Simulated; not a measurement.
Effect of the nuclear size on neutral californium, [Rn] 5f10 7s2. All-electron calculation, Dirac Kohn-Sham, PBE, spin-unpolarised, spherical densities, finite nucleus; open shells fill j = l - 1/2 first; Fermi nuclear charge, rms radius 5.84 fm. Program: a radial shooting solver on a logarithmic mesh with Libxc functionals. The rms radius is varied about that value; shifts are against it.

rms radius (fm),total energy shift (eV),density at nucleus (e/bohr^3),1s1/2 shift (meV),2s1/2 shift (meV),6s1/2 shift (meV),6p1/2 shift (meV),7s1/2 shift (meV),5f7/2 shift (meV),7p1/2 (empty) shift (meV)
5.1072,-155,1.123e+07,-58700,-10600,-34.6,0.210,-1.48,4.99,1.06
5.5922,-53.6,1.058e+07,-20300,-3660,-12.0,0.070,-0.512,1.73,0.368
5.8435,0,1.028e+07,0.000,0.000,0.000,0.000,0.000,0.000,0.000
6.4279,128,9.65e+06,48500,8730,28.5,-0.159,1.22,-4.12,-0.877
6.8544,224,9.249e+06,84900,15300,49.9,-0.269,2.13,-7.21,-1.53

Slopes of the eigenvalues against <r^2> in GHz/fm^2, as finite differences over the two radii next to the reference (eigenvalue slopes, not the field-shift constants of lines): 1s1/2 1660000, 2s1/2 298000, 6s1/2 975, 6p1/2 -5.51, 7s1/2 41.7, 5f7/2 -141, 7p1/2 (empty) -30.0.

Time and hardware: 5 timed runs behind this took 0.25 s of wall time each, on one thread (processor not recorded).
